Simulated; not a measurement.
The numbers below are computed, except where a source is named.
Species: Db IV. Configuration: [Rn] 5f14 6d1 7s1 (not the ground configuration). Level of theory: Dirac Kohn-Sham, PBE, spin-unpolarised, spherical densities, point nucleus; open shells fill j = l - 1/2 first (a radial shooting solver on a logarithmic mesh with Libxc functionals).

Normalised radial functions P(r) = r R(r) (large component), r in bohr:

r	6d3/2	7p1/2
0.002698	0.0004	0.0229
0.003686	0.0009	0.0300
0.005036	0.0017	0.0391
0.006935	0.0036	0.0509
0.009474	0.0073	0.0641
0.01294	0.0145	0.0767
0.01768	0.0282	0.0832
0.02416	0.0522	0.0746
0.03327	0.0910	0.0392
0.04545	0.1390	-0.0235
0.06209	0.1769	-0.0914
0.08482	0.1611	-0.1094
0.1168	0.0434	-0.0236
0.1596	-0.1433	0.1155
0.218	-0.2460	0.1405
0.2978	-0.0948	-0.0409
0.4102	0.2381	-0.2183
0.5603	0.3629	-0.0802
0.7655	0.0644	0.2472
1.046	-0.4337	0.3332
1.44	-0.7668	0.0023
1.968	-0.7568	-0.4624
2.688	-0.5080	-0.6856
3.672	-0.2247	-0.5332
5.057	-0.0555	-0.2225
6.909	-0.0066	-0.0452
9.438	-0.0003	-0.0036

6d3/2: eigenvalue -29.504 eV, 3 radial nodes at r = 0.126, 0.328, 0.798 bohr, <r> = 1.98 bohr, 90 % of the charge inside 2.94 bohr. 7p1/2 (empty): eigenvalue -22.741 eV, 5 radial nodes at r = 0.0409, 0.123, 0.282, 0.606, 1.44 bohr, <r> = 3.01 bohr, 90 % of the charge inside 4.28 bohr.

Cost: the calculation behind this took 0.28 s of wall time on one thread (processor not recorded).
